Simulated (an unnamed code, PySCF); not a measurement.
Reaction R1 → P1, each structure at its B3LYP-D3(BJ)/def2-TZVP stationary point, reached from a drawn start; harmonic modes at that level show minima.
R1, CHN (SMILES C#N) (charge 0, multiplicity 1):
```json
[
 {"atom": "H", "x (Å)": "0.0000", "y (Å)": "0.0000", "z (Å)": "-1.0932"},
 {"atom": "C", "x (Å)": "0.0000", "y (Å)": "0.0000", "z (Å)": "-0.0265"},
 {"atom": "N", "x (Å)": "0.0000", "y (Å)": "0.0000", "z (Å)": "1.1197"}
]
```
P1, CHN (SMILES [C-]#[NH+]) (charge 0, multiplicity 1, Z-matrix in Å and degrees):
```
N
C 1 1.1640
H 1 0.9975 2 180.00
```

P less R. No zero-point or thermal terms.

Frozen-core correlation throughout.

The values were computed with the unnamed code; PySCF for the D3/D4 terms. No computed number here is a measurement.

Total energies in hartree:

| structure | PBE/def2-TZVPP | B3LYP-D3(BJ)/def2-TZVPP | CCSD(T)/cc-pVQZ |
|---|---|---|---|
| R1 | -93.347154 | -93.466111 | -93.301073 |
| P1 | -93.323446 | -93.444088 | -93.277543 |

Work out the reaction energy at each level in kJ/mol (1 hartree = 2625.49964 kJ/mol), and say how far PBE/def2-TZVPP lies from CCSD(T)/cc-pVQZ.


- PBE/def2-TZVPP: (-93.323446) − (-93.347154) = 0.023708 hartree = 62.2 kJ/mol
- B3LYP-D3(BJ)/def2-TZVPP: (-93.444088) − (-93.466111) = 0.022023 hartree = 57.8 kJ/mol
- CCSD(T)/cc-pVQZ: (-93.277543) − (-93.301073) = 0.023530 hartree = 61.8 kJ/mol
PBE/def2-TZVPP lies above CCSD(T)/cc-pVQZ by about half a kJ/mol, taken from the unrounded differences. CCSD(T)/cc-pVQZ is the level counted from, the highest shown, and no exact or measured value.
